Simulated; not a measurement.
Species: the berkelium ion Bk66+. Configuration: [Ar] 3d10 4s2 4p1. All-electron calculation, Dirac Kohn-Sham, BLYP, spin-unpolarised, spherical densities, finite nucleus; open shells fill j = l - 1/2 first; Fermi nuclear charge, rms radius 5.82 fm (estimated from 0.836 A^(1/3) + 0.57 fm). Program: a radial shooting solver on a logarithmic mesh with Libxc functionals.

Unscreened Slater integrals over Kohn-Sham orbitals (eV). Large and small components are both included. Empty in this configuration: 4p3/2.

| integral | value |
|---|---|
| F0(4p1/2,4p1/2) | 94.672 |
| F0(4p1/2,4s1/2) | 93.463 |
| G1(4p1/2,4s1/2) | 61.067 |
| F0(4p1/2,3d5/2) | 117.34 |
| G3(4p1/2,3d5/2) | 12.265 |
| F0(4p1/2,3d3/2) | 118.45 |
| G1(4p1/2,3d3/2) | 12.014 |
| F0(4p1/2,4p3/2) | 89.894 |
| G2(4p1/2,4p3/2) | 42.758 |
| F0(4s1/2,4s1/2) | 92.416 |
| F0(4s1/2,3d5/2) | 114.70 |
| G2(4s1/2,3d5/2) | 11.598 |
| F0(4s1/2,3d3/2) | 115.69 |
| G2(4s1/2,3d3/2) | 11.320 |
| F0(4s1/2,4p3/2) | 88.964 |
| G1(4s1/2,4p3/2) | 57.604 |
| F0(3d5/2,3d5/2) | 192.86 |
| F2(3d5/2,3d5/2) | 99.405 |
| F4(3d5/2,3d5/2) | 64.230 |
| F0(3d5/2,3d3/2) | 196.84 |
| F2(3d5/2,3d3/2) | 100.55 |
| G2(3d5/2,3d3/2) | 97.109 |
| G4(3d5/2,3d3/2) | 62.694 |
| F0(3d5/2,4p3/2) | 108.80 |
| F2(3d5/2,4p3/2) | 32.400 |
| G1(3d5/2,4p3/2) | 10.287 |
| G3(3d5/2,4p3/2) | 10.556 |
| F0(3d3/2,3d3/2) | 201.20 |
| F2(3d3/2,3d3/2) | 102.14 |
| F0(3d3/2,4p3/2) | 109.75 |
| F2(3d3/2,4p3/2) | 31.578 |
| G1(3d3/2,4p3/2) | 10.254 |
| G3(3d3/2,4p3/2) | 10.269 |
| F0(4p3/2,4p3/2) | 86.050 |
| F2(4p3/2,4p3/2) | 44.045 |

Cost: the calculation behind this took 0.12 s on one thread (processor not recorded).
